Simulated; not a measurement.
A made-up structure of C2H4B2, closed shell:

C1  (-0.224, 0.806, -0.267)
C2  (0.569, 0.009, 0.343)
B3  (1.472, -0.575, 0.986)
B4  (0.211, -1.329, 0.344)
H5  (-1.196, 0.393, -0.789)
H6  (-0.535, 1.469, 0.562)
H7  (0.444, 1.206, -1.053)
H8  (-0.740, -1.980, -0.126)
(Å)

It is relaxed with PBE-D4/def2-SVP and then PBE0-D4/def2-TZVP. Atoms count as bonded within 1.22 times the sum of their covalent radii (H–H: 0.88 Å). The end point is not checked to be a true minimum.

Does its bonding change? (A judgement: the text doesn't fix the answer.)

Computed: No: no bond forms or breaks.

Where it ends: The first stage lowers the energy by 2.92 eV in 7 steps. It ends as C₂H₄B₂ ([CH3][C]1[B][BH]1):
| atom | x (Å) | y (Å) | z (Å) |
| --- | --- | --- | --- |
| C1 | -0.2571 | 1.0015 | -0.3190 |
| C2 | 0.5366 | -0.0444 | 0.3326 |
| B3 | 1.4226 | -0.8416 | 0.9996 |
| B4 | 0.2742 | -1.6359 | 0.4327 |
| H5 | -1.1525 | 0.5944 | -0.7956 |
| H6 | -0.5717 | 1.7526 | 0.4107 |
| H7 | 0.3353 | 1.5091 | -1.0851 |
| H8 | -0.5874 | -2.3356 | 0.0242 |

Labels in which every atom is bracketed show which atoms are joined, not bond orders.

For scale, one of the runs: PBE0-D4/def2-TZVP relaxation, 148 basis functions, launched by `dft run in.yaml --threads 2 --pin off --events-out ev --progress --plain --max-ram 4352MiB`. The run took about 18 s on 2 CPU threads of an Arm Neoverse V2 (shared host).
